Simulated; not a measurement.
Reactions of `O[SiH](Cl)[SiH2][SiH3]`.

Calculated with an electronic-structure code (gas phase, PBE0-D4/def2-TZVP geometries, no zero-point term in ΔE). CCSD(T)/CBS adds triple-zeta CCSD(T) − MP2 to the extrapolated MP2 energy (def2 sets, frozen cores). This one scheme is used for every species, atoms too. For atomizations the MP2-based limit and the directly extrapolated one differ by several kJ/mol either way, and by 10 to 25 for some Ge, Se and Sn compounds, so smaller differences from it don't rank the levels. DFT in def2-TZVPP. Open shells (•) are unrestricted, without spin–orbit coupling. Spin–orbit coupling would lower the free atoms: a little for Cl, O, Si. Bonds to Ge are less sure, by a few kJ/mol each and by 10 to 20 or more in all where they break to atoms, as the def2 sets lack core-valence functions. Scalar relativity is left out up to krypton. Each species was taken in one conformer, which may not be the lowest.

```
                                                                                             reaction  ωB97M-V (kJ/mol)  r2SCAN-D4 (kJ/mol)  MP2/CBS(def2) (kJ/mol)  PBE0-D4 (kJ/mol)
              `O[SiH](Cl)[SiH2][SiH3]` + `C[O][Ge][NH2]` → `[NH2][Ge][O][SiH3]` + `C[SiH2][SiH](O)Cl`              -191                -180                    -202              -170
                                          `O[SiH](Cl)[SiH2][SiH3]` + H₂ → `O[SiH2][SiH2][SiH3]` + HCl                95                  99                     105                93
                                                  `O[SiH](Cl)[SiH2][SiH3]` → `O[SiH2][SiH]([SiH3])Cl`                23                  24                      22                23
                                               `O[SiH](Cl)[SiH2][SiH3]` → `O[SiH2][SiH3]` + `[SiH]Cl`               214                 245                     239               242
                                                   `O[SiH](Cl)[SiH2][SiH3]` → Cl• + 7 H• + O• + 3 Si•              3783                3787                    3809              3736
                                      `O[SiH](Cl)[SiH2][SiH3]` + H–F → `F[SiH](Cl)[SiH2][SiH3]` + H₂O               -37                 -37                     -33               -33
                                                `O[SiH](Cl)[SiH2][SiH3]` → `O[Si]Cl` + `[SiH3][SiH3]`               119                 148                     146               148
                    `O[SiH](Cl)[SiH2][SiH3]` + `O[SiH](O)S` → `O[SiH](O)S[SiH](O)Cl` + `[SiH3][SiH3]`               -80                 -76                     -86               -71
`O[SiH](Cl)[SiH2][SiH3]` + `BN([SiH2]Cl)c1ccccc1` → `BN([SiH2][SiH3])c1ccccc1` + `O[SiH](Cl)[SiH2]Cl`                24                  25                      24                23
                                       `O[SiH](Cl)[SiH2][SiH3]` + H₂S → `O[SiH](S)[SiH2][SiH3]` + HCl                44                  43                      42                39
```

(1) Give the CCSD(T)/CBS values in the same order. (An estimate is asked.)

Largest T1 diagnostic: 0.014, for `C[O][Ge][NH2]`.

Answers

(1) Computed: -189, 94, 22, 224, 3793, -36, 135, -77, 24, 42 kJ/mol.

Wall-clock times of runs on species here (2 to 22 atoms): PBE0-D4/def2-TZVPP single point (22 runs), 0.05 to 13 s each on 2 to 4 threads, plus one NVIDIA H100 GPU for 3 of the runs; r2SCAN-D4/def2-TZVPP single point (22 runs), 0.2 to 15 s each on 2 to 4 threads, plus one NVIDIA H100 GPU for 3 of the runs; B97M-V/def2-TZVPP single point (20 runs), 0.15 to 12 s each on 2 to 4 threads, plus one NVIDIA H100 GPU for 3 of the runs; PBE0-D4/def2-TZVP relaxation (22 runs), 0.15 s to 1.7 min each on 2 to 4 threads, plus one NVIDIA H100 GPU for 3 of the runs; CCSD(T)/def2-TZVPP single point (22 runs), 0.1 s to 7.5 min each on 2 to 4 threads, plus one NVIDIA H100 GPU for 4 of the runs; PBE0-D4/def2-TZVP vibrational analysis (17 runs), 0.15 s to 3.2 min each on 2 to 4 threads. They ran on various AMD EPYC, Arm Neoverse and Intel Xeon processors (where recorded). Some hosts and some GPUs were shared, so the times are rough. The program was a development build.
